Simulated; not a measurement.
Ne3+, configuration 1s1 2s2 2p4 (not the ground configuration).

Calculated with a radial shooting solver on a logarithmic mesh with Libxc functionals: Dirac Kohn-Sham, OLYP, spin-unpolarised, spherical densities, point nucleus; open shells are shared between the two j in proportion to 2j + 1.

Energy parts (eV):
| part | energy |
|---|---|
| total | -2509.144 |
| kinetic | 2509.365 |
| electron-nucleus | -5792.729 |
| Hartree | 1001.463 |
| exchange-correlation | -227.244 |

Orbitals (lengths in bohr, moments of r in powers of bohr):
orbital     occ.  eigenvalue (eV)     <r^4>
1s1/2          1        -994.6394  0.002556
2s1/2          2        -110.8896    0.8372
2p1/2    1.33333         -89.2344    0.7863
2p3/2    2.66667         -89.0280    0.7920

The highest occupied level is 2p3/2 at -89.028 eV. The density falls to 0.001 e/bohr^3 at r = 2.13 bohr. Summed over all electrons, <r^2> = 3.806 bohr^2, which gives a Langevin (diamagnetic) susceptibility term of -3.01 x 10^-6 cm^3/mol.

Time and hardware: the run behind this took 0.04 s of wall time on one thread (processor not recorded).
